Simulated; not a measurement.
Po4+, configuration [Hg].

All-electron calculation, scalar-relativistic Kohn-Sham, BLYP, spin-unpolarised, spherical densities, finite nucleus; Fermi nuclear charge, rms radius 5.5628 fm. Program: a radial shooting solver on a logarithmic mesh with Libxc functionals.

Energy parts (hartree):
part                       energy
total                 -22183.3739
kinetic                25233.2773
electron-nucleus      -55379.0899
Hartree                 8365.0244
exchange-correlation    -402.5857

Orbitals (lengths in bohr, moments of r in powers of bohr; <r^-3> diverges for s and p1/2):
| orbital | occ. | eigenvalue (hartree) | <r^-3> |
|---|---|---|---|
| 1s | 2 | -3427.254 | - |
| 2s | 2 | -619.8604 | - |
| 2p | 6 | -529.2158 | 32580 |
| 3s | 2 | -151.5753 | - |
| 3p | 6 | -125.7561 | 7627 |
| 3d | 10 | -100.1591 | 911.5 |
| 4s | 2 | -36.39010 | - |
| 4p | 6 | -27.92795 | 1902 |
| 4d | 10 | -18.36186 | 202.4 |
| 4f | 14 | -7.86004 | 42.14 |
| 5s | 2 | -7.80228 | - |
| 5p | 6 | -5.38760 | 376.9 |
| 5d | 10 | -2.69101 | 28.16 |
| 6s | 2 | -1.97973 | - |
| 6p | 0 | -1.45133 | 55.93 |
| 6d | 0 | -0.89315 | 3.761 |
| 7s | 0 | -0.86687 | - |
| 5f | 0 | -0.75808 | 0.9057 |

The highest occupied level is 6s at -53.871 eV. For comparison, the ionisation energy in NIST's Atomic Spectra Database is 57 eV (theoretical). In exact Kohn-Sham theory the highest level is minus the ionisation energy, but local and semilocal functionals leave it too shallow, through self-interaction and a potential that decays too fast; potentials with the right tail come closer.

Beside tabulated values, note that scalar-relativistic runs lack spin-orbit coupling.

Timing: the calculation behind this needed 0.16 s of wall time on one thread (processor not recorded).
